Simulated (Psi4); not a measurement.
**MP2, SCS-MP2 and SOS-MP2 from spin components**

System: C4H8ClF (SMILES C[C@H](F)CCCl), singlet, geometry from GFN2-xTB. Level: MP2/STO-3G (Psi4). Sums are taken with unrounded values, so a last digit can differ.

Here is a job for Psi4.
```
memory 2 GB

molecule {
0 1
  C     2.56604919   -0.66441847    0.40047560
  C     1.22212512   -0.15884049   -0.10542135
  F     1.09768282    1.16671825    0.26232247
  C     0.04975104   -0.95693117    0.47234969
  C    -1.22733440   -0.87285324   -0.35069944
  Cl   -1.91692979    0.77660626   -0.34775217
  H     2.57476366   -0.67557772    1.48770388
  H     3.35907255   -0.00624733    0.05449971
  H     2.75149346   -1.66782794    0.02908352
  H     1.19436743   -0.16382931   -1.20349904
  H    -0.14060503   -0.59851137    1.48571571
  H     0.34103077   -2.00785364    0.52695307
  H    -1.99259782   -1.52920427    0.06289831
  H    -1.04240972   -1.13545907   -1.39269741
}

set basis sto-3g
set freeze_core true

energy('mp2')
print_variables()
```

It gave an SCF energy of -706.912405 Eh, a same-spin correlation energy of -0.024909 Eh and an opposite-spin one of -0.202065 Eh.

Q: Work out the MP2, SCS-MP2 (6/5 and 1/3) and SOS-MP2 (1.3 and 0) correlation and total energies.

A: MP2: -0.202065 + (-0.024909) = -0.226974 Eh, total -707.139379 Eh, as the program printed. SCS-MP2: 1.2 × (-0.202065) + (-0.024909)/3 = -0.250781 Eh, total -707.163186 Eh. SOS-MP2: 1.3 × (-0.202065) = -0.262684 Eh, total -707.175089 Eh. Opposite spins carry 89 % of the MP2 correlation; same-spin pairs are already kept apart by exchange.
